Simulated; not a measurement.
Results of a calculation; reference values are marked as such.
Species: Ac0.25-. Configuration: [Rn] 7s2 6d(up 0.75, down 0.5) (fractional occupations, a model configuration). Level of theory: scalar-relativistic Kohn-Sham, BLYP, spin-polarised, spherical densities, finite nucleus; Fermi nuclear charge, rms radius 5.6697 fm (a radial shooting solver on a logarithmic mesh with Libxc functionals).

Radial electron density D(r) = 4 pi r^2 rho(r):

| r (bohr) | D(r) (e/bohr) | spin D(r) |
|---|---|---|
| 0.0007769 | 13.14 | 1.11e-07 |
| 0.001078 | 20.55 | 1.57e-07 |
| 0.001485 | 31.10 | 1.92e-07 |
| 0.002045 | 45.74 | 1.59e-07 |
| 0.002839 | 65.25 | -1.34e-07 |
| 0.00391 | 87.47 | -0.00000116 |
| 0.005385 | 109.2 | -0.00000410 |
| 0.007475 | 124.4 | -0.0000118 |
| 0.01029 | 126.3 | -0.0000284 |
| 0.01418 | 117.2 | -0.0000580 |
| 0.01968 | 112.8 | -0.0000891 |
| 0.0271 | 132.9 | -0.0000436 |
| 0.03762 | 166.7 | 0.000301 |
| 0.05181 | 167.3 | 0.00121 |
| 0.07135 | 139.2 | 0.00242 |
| 0.09904 | 150.7 | 0.00244 |
| 0.1364 | 161.1 | 0.000472 |
| 0.1878 | 109.9 | 0.000628 |
| 0.2607 | 107.8 | 0.00471 |
| 0.3591 | 106.6 | 0.00250 |
| 0.4945 | 53.65 | 0.000876 |
| 0.6865 | 35.47 | 0.0127 |
| 0.9453 | 23.62 | 0.00721 |
| 1.302 | 11.31 | -0.000622 |
| 1.807 | 6.679 | 0.0402 |
| 2.489 | 3.069 | 0.0803 |
| 3.427 | 1.311 | 0.0705 |
| 4.758 | 0.6648 | 0.0346 |
| 6.552 | 0.2225 | 0.00962 |
| 9.023 | 0.03571 | 0.00151 |
| 12.53 | 0.002440 | 0.000133 |

D(r) has 4 maxima, at r = 0.00913, 0.0445, 0.124, 0.308 bohr, and minima at 0.0182, 0.0785, 0.220 bohr, inside which lie 1.85, 10.89, 30.14 electrons.

The run behind this took 0.35 s of wall time on one thread (processor not recorded).
